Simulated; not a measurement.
Reactions of `C[Si](F)(F)[SiH3]`.

Gas-phase electronic energies from the program, PBE0-D4/def2-TZVP geometries. CCSD(T)/CBS adds triple-zeta CCSD(T) − MP2 to the extrapolated MP2 energy (def2 sets, frozen cores). This one scheme is used for every species. Functionals use def2-TZVPP. B3LYP here is the variant with VWN-RPA as its local correlation; programs differ in this. def2 core potentials past Kr. For Br, Ga, I outer-core shells are correlated without core-valence functions, which leaves a few kJ/mol of doubt a bond. Scalar relativity is left out up to krypton. One conformer a species, not always the lowest.

| reaction | HF/CBS(def2) (kJ/mol) | PBE0-D4 (kJ/mol) | B3LYP-D4 (kJ/mol) | CCSD(T)/CBS(def2) (kJ/mol) |
| --- | --- | --- | --- | --- |
| `C[Si](F)(F)[SiH3]` + `C=O` → `O=C[Si](F)(F)[SiH3]` + CH₄ | 28 | 25 | 20 | 25 |
| `C[Si](F)(F)[SiH3]` + H₂O → `O[Si](F)(F)[SiH3]` + CH₄ | -134 | -110 | -119 | -114 |
| `C[Si](F)(F)[SiH3]` + `[CH3][AlH][CH]=O` → `O=C[Si](F)(F)[SiH3]` + `[CH3][AlH][CH3]` | 15 | 14 | 13 | 14 |
| `C[Si](F)(F)[SiH3]` + `FC(Br)I` → `C[Si](F)(F)I` + `FC([SiH3])Br` | -160 | -135 | -135 | -142 |
| `C[Si](F)(F)[SiH3]` + `CSS` → `CSS[SiH3]` + `C[SiH](F)F` | -73 | -61 | -65 | -71 |
| `C[Si](F)(F)[SiH3]` + `CC(C)(C)[CH2][Ga]([F])[F]` → `CC(C)(C)C[Si](C)(F)F` + `[F][Ga]([F])[SiH3]` | -46 | -39 | -42 | -36 |
| `C[Si](F)(F)[SiH3]` + `FC1=NCO1` → `F[Si](F)(F)[SiH3]` + `CC1=NCO1` | -201 | -175 | -185 | -196 |
| `C[Si](F)(F)[SiH3]` + `Cl[SiH]1CS1` → `F[Si](F)([SiH3])Cl` + `C[SiH]1CS1` | -8 | -7 | -7 | -8 |
| `C[Si](F)(F)[SiH3]` + `BC#C` → `B[Si](C)(F)[SiH3]` + `C#CF` | 392 | 350 | 367 | 377 |
| `C[Si](F)(F)[SiH3]` + `CO[SiH2]N` → `CN[SiH2]OC` + `F[SiH](F)[SiH3]` | 89 | 98 | 95 | 98 |

Largest T1 diagnostic: 0.015, for `C=O`.

Wall times of runs on species here (3 to 23 atoms): PBE0-D4/def2-TZVPP single point (29 runs), 0.2 to 13 s each on 2 to 6 threads, plus one NVIDIA H100 GPU for 3 of the runs; PBE0-D4/def2-TZVP vibrational analysis (21 runs), 0.8 s to 3.3 min each on 2 to 4 threads, plus one NVIDIA H100 GPU for one of the runs. They ran on various AMD EPYC and Arm Neoverse processors (where recorded). Some hosts and some GPUs were shared, so the times are rough. The program was a development build.
